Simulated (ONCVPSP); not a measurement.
## Transferability test, ONCV potential for Ra

```json
{
 "Element": "Ra",
 "Generator": "ONCVPSP 4.0.1",
 "Type": "optimised norm-conserving Vanderbilt (ONCV)",
 "Functional": "PBE",
 "Relativity": "scalar-relativistic",
 "Frozen core": "[Xe] 4f14 5d10",
 "Valence charge": "10",
 "Reference configuration": "6s2 6p6 (charge +2)",
 "Partial waves": "6s: rc 2.35 bohr, ncon 3, nbas 6, qcut 4.3 1/bohr, 2 projectors, debl 2.5 Ha; 6p: rc 2.35 bohr, ncon 4, nbas 8, qcut 3.8 1/bohr, 2 projectors, debl 0.8 Ha; d scattering state at 0.03 Ha: rc 2.10 bohr, ncon 4, nbas 9, qcut 4.9 1/bohr, 1 projector",
 "Local potential": "polynomial inside 1.40 bohr (lpopt 5, dvloc0 6 Ha)",
 "Core correction": "none"
}
```

In the p channel the program set the typed energies aside and used -1.053, 0.250 Ha. In the d channel the program set the typed energies aside and used 0.050 Ha.

Energies are relative to the spin-unpolarised reference configuration 6s2 6p6; without spin polarisation the order of configurations can differ from experiment. Not all tests gave a result: 1 of 4 tests not solved or not reliable.

```csv
valence configuration,charge,ΔE all-electron (eV),error AE − PS (meV)
6s2 6p6 7s2,0,-15.593,+17
6s2 6p6 7s1,+1,-10.147,+11
6s2 6p6 7s1.5,+0.5,-13.423,+15
```

Levels in the configuration 6s2 6p6 7s1.5:

```
level  all-electron (eV)  pseudo (eV)
   6s            -37.676      -37.659
   6p            -19.265      -19.261
   7s             -5.423       -5.428
```

Note: no bound ghost flagged but for a GHOST(-) flag that falls on a real empty level of the atom; GHOST(+) flagged for s at 20.7 eV, p at 85.3 eV.

Run time: the ONCVPSP run behind this took 4 s of wall time on one thread (processor not recorded).
